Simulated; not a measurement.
The gradient vanishes at this geometry of WO2Cl2 (point group C2v).

```xyz
5

W     -0.0659     0.0000    -0.0514
Cl    -0.2592     0.0000     2.2077
Cl     2.0766     0.0000    -0.7932
O     -0.8757     1.3748    -0.6817
O     -0.8757    -1.3748    -0.6817
```
Charge 0, spin multiplicity 1.

Question: Minimum or saddle, according to PBE/def2-TZVP with def2 ECPs, restricted?

Answer: Minimum. Harmonic wavenumbers (cm⁻¹): 111, 160, 210, 226, 335, 411 (the lowest ones). Spin–orbit coupling is left out, which matters for heavy atoms.
